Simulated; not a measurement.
Reactions of `C[Se]B(F)Cl`.

Gas-phase electronic energies from the program, PBE0-D4/def2-TZVP geometries. CCSD(T)/CBS is the MP2 limit (def2-TZVPP, def2-QZVPP) plus CCSD(T) − MP2 in def2-TZVPP, frozen cores. This one scheme is used for every species. Functionals use def2-TZVPP. For Ge, Se outer-core shells are correlated without core-valence functions, which leaves a few kJ/mol of doubt a bond. Scalar relativity is left out up to krypton. One conformer a species, not always the lowest.

```csv
reaction,CCSD(T)/CBS(def2) (kcal/mol)
`C[Se]B(F)Cl` + `N=C=O` → `O=C=NB(F)Cl` + `C[SeH]`,-7.2
`C[Se]B(F)Cl` + `BCCl` → `B[Se]C` + `FB(Cl)CCl`,-8.0
`C[Se]B(F)Cl` + `C[NH][GeH]([OH])[Cl]` → `C[NH][GeH]([Cl])[O]C` + `FB(Cl)[SeH]`,14.2
`C[Se]B(F)Cl` + CH₃SH → `CSB(F)Cl` + `C[SeH]`,-1.1
`C[Se]B(F)Cl` + `C=N` → `C=NB(F)Cl` + `C[SeH]`,?
`C[Se]B(F)Cl` + `N#CBF` → `C[Se]BF` + `N#CB(F)Cl`,?
`C[Se]B(F)Cl` + ethanol → `CCOB(F)Cl` + `C[SeH]`,-17.5
```

(1) Fill in the missing values. (An estimate is asked.)

Largest T1 diagnostic: 0.018, for `N=C=O`.

Results:

(1) The calculation gave: `C[Se]B(F)Cl` + `C=N` → `C=NB(F)Cl` + `C[SeH]`: -0.3 kcal/mol; `C[Se]B(F)Cl` + `N#CBF` → `C[Se]BF` + `N#CB(F)Cl`: +0.4 kcal/mol.

Wall times of runs on species here: PBE0-D4/def2-TZVP vibrational analysis (17 runs), 7.5 s to 3.5 min each. They ran on 2 to 4 threads of various AMD EPYC, Arm Neoverse and Intel Xeon processors (where recorded). Some shared hosts; development build.
